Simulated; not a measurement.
Reaction (ligand exchange at a Ge–O bond): `C[O][GeH]([OH])[O]C` + ethanol → `CC[O][GeH]([O]C)[O]C` + H₂O

Program: an electronic-structure code. Geometries: PBE0-D4/def2-TZVP. ΔE: electronic, gas phase. CCSD(T)/CBS is the MP2 limit (def2-TZVPP, def2-QZVPP) plus CCSD(T) − MP2 in def2-TZVPP, frozen cores. This one scheme is used for every species. DFT in def2-TZVPP. For Ge outer-core shells are correlated without core-valence functions, which leaves a few kJ/mol of doubt a bond. Scalar relativity is left out up to krypton. Each species was taken in one conformer, which may not be the lowest.

```json
{"species": "`C[O][GeH]([OH])[O]C`", "ωB97X-V energy (Eh)": "-2383.60077"}
{"species": "`CCO`", "ωB97X-V energy (Eh)": "-155.05506"}
{"species": "`CC[O][GeH]([O]C)[O]C`", "ωB97X-V energy (Eh)": "-2462.22037"}
{"species": "H₂O", "ωB97X-V energy (Eh)": "-76.43446"}
```

Work out ΔE.

ΔE = (-2462.22037) + (-76.43446) − (-2383.60077) − (-155.05506) = 0.00100 Eh = +0.6 kcal/mol. CCSD(T)/CBS gives -0.6 kcal/mol.

Largest T1 diagnostic among the species: 0.012.

The D4 term adds −1.8 kcal/mol with B3LYP and −1.1 kcal/mol with PBE0; it sums over pairs of atoms, weighted by their polarisabilities, and B3LYP, whose exchange is more repulsive, gets the larger term. In def2-TZVPP, CCSD(T) changes the Hartree–Fock value by −2.0 kcal/mol (the triples alone add −0.3 kcal/mol) and MP2 changes it by −2.2 kcal/mol.

B3LYP here is the variant with VWN-RPA as its local correlation; programs differ in this.

Wall-clock times of runs on species here (3 to 9 atoms): CCSD(T)/def2-QZVPP single point, 1.4 s; PBE0-D4/def2-TZVP vibrational analysis (2 runs), 0.8 to 63 s each. They ran on 2 threads (processor not recorded). The program was a development build.
